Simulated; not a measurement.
All-electron atom: the neon ion Ne2.25+ in [He] 2s2 2p(up 2, down 1.75) (fractional occupations, a model configuration).

Calculated with a radial shooting solver on a logarithmic mesh with Libxc functionals: non-relativistic Kohn-Sham, PBE, spin-polarised, spherical densities, point nucleus.

Energy parts (eV):
total: -3426.430
kinetic: 3420.206
electron-nucleus: -7887.645
Hartree: 1338.178
exchange-correlation: -297.169

Orbitals (lengths in bohr, moments of r in powers of bohr; <r^-3> diverges for s and p1/2; r(max) is where P^2 peaks):
orbital	occ.	eigenvalue (eV)	r(max)	<1/r>	<r^4>	<r^-3>
1s up	1	-888.2472	0.1029	9.606	0.002958	-
1s down	1	-887.9869	0.1028	9.608	0.002954	-
2s up	1	-84.3228	0.6568	1.775	1.196	-
2s down	1	-83.7287	0.6576	1.771	1.208	-
2p up	2	-61.2794	0.5763	1.663	1.397	15.01
2p down	1.75	-60.6558	0.5775	1.658	1.422	14.93

The highest occupied level is 2p down at -60.656 eV. The spin density at the nucleus is -0.0103 e/bohr^3 (1s -0.1106, 2s 0.1003), a Fermi contact field of -0.54 T. Spin moment in Bohr magnetons: 0.25. Virial ratio -V/T = 2.00182. The electron density at the nucleus is 628.3 e/bohr^3.

Time and hardware: the calculation behind this needed 0.18 s of wall time on one thread (processor not recorded).
